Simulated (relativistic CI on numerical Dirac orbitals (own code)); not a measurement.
One change at a time: Pa14+

Base calculation: Dirac-Coulomb-Breit CI, orbitals from a KLI potential per configuration, model QED (radiative potential, 1s self-energy scaled to tabulated hydrogen-like ionisation energies), unscaled Slater integrals.

Configuration list (outside the closed core [Kr] 4d10 4f14): 5s2 5p6 5d9, 5s2 5p6 5d8 5f, 5s2 5p5 5d10, 5s2 5p6 5d8 6s, 5s2 5p6 5d8 6p, 5s2 5p6 5d8 5g, 5s 5p6 5d10, 5s2 5p5 5d9 5f, 5s2 5p6 5d7 5f 6s, 5s2 5p6 5d7 6s 6p, 5s2 5p6 5d8 6d, 5s2 5p6 5d8 7s, 5s2 5p5 5d9 5g, 5s2 5p5 5d9 6s, 5s 5p6 5d9 5f, 5s2 5p6 5d8 7p, 5s2 5p6 5d8 6f, 5s2 5p6 5d7 5f 5g, 5s2 5p6 5d8 8p, 5s2 5p6 5d8 7f, 5s2 5p6 5d8 8f, 5s2 5p5 5d9 6d, 5s2 5p5 5d9 7s, 5s 5p6 5d9 6p, 5s2 5p6 5d7 6s2, 5s2 5p6 5d6 5f 6s2, 5s2 5p6 5d6 6s2 6p, 5s2 5p6 5d6 5g 6s2. Double excitations out of closed p, d and f shells are left out; levels of such configurations are missing from the list, as are those of other unlisted configurations, and high levels can miss mixing partners.

The lowest level and the first level of each name with at least 55 % of one term (blank where a level has no safe partner in the second run):

| Level | Base (cm⁻¹) | Shift (cm⁻¹) |
| --- | --- | --- |
| 5s2 5p6 5d9 2D_5/2 | 0 | 0 |
| 5s2 5p6 5d9 2D_3/2 | 65391 | -2 |
| 5s2 5p6 5d8 6s 4F_9/2 | 582724 | +7273 |
| 5s2 5p6 5d8 6s 4F_7/2 | 648527 | +7274 |
| 5s2 5p6 5d8 6s 4F_5/2 | 649166 | +7274 |
| 5s2 5p6 5d8 6s 4P_3/2 | 663466 | +7275 |
| 5s2 5p6 5d8 6s 2P_3/2 | 673512 | +7277 |
| 5s2 5p6 5d8 6s 2G_9/2 | 675898 | +7276 |
| 5s2 5p6 5d8 6s 2G_7/2 | 677875 | +7276 |
| 5s2 5p6 5d8 6s 2P_1/2 | 679211 | +7278 |
| 5s2 5p6 5d8 6s 2S_1/2 | 768318 | +7277 |
| 5s2 5p6 5d8 5f 4F°_9/2 | 812004 | +3091 |
| 5s2 5p6 5d8 5f 4I°_15/2 | 818021 | +2983 |
| 5s2 5p6 5d8 5f 4H°_13/2 | 824815 | +2988 |
| 5s2 5p6 5d8 6p 2H°_9/2 | 853425 | +9049 |
| 5s2 5p6 5d8 5f 4D°_1/2 | 869050 | +3447 |

At this charge energies of transitions that change n are usually good to better than 1 %, and those within a shell (Δn = 0) to a few per cent. Levels and lines within the n = 5 or 6 shells can be off by up to 10 % or somewhat more, and those that change n by about 2 %, since core polarisation is missing.

Task: One thing was changed in a second run, which moved the levels as shown. Which?
A. P86 correlation estimate
B. one mean potential for all configurations
C. QED terms removed
D. Breit term removed
E. configuration mixing switched off

Result: A. P86 correlation estimate. A correlation estimate moves all levels of a configuration together before mixing; mixed levels move by a weighted share.

LS names give the leading component of a level, which can be under half, so a name can repeat, a term be missing and a line seem to break the LS rules.

Run times: two timed runs behind this took 6.3 s of wall time each, on one thread of AMD EPYC 9R45 (Zen 5). The hosts were shared with other jobs, which can slow a run.
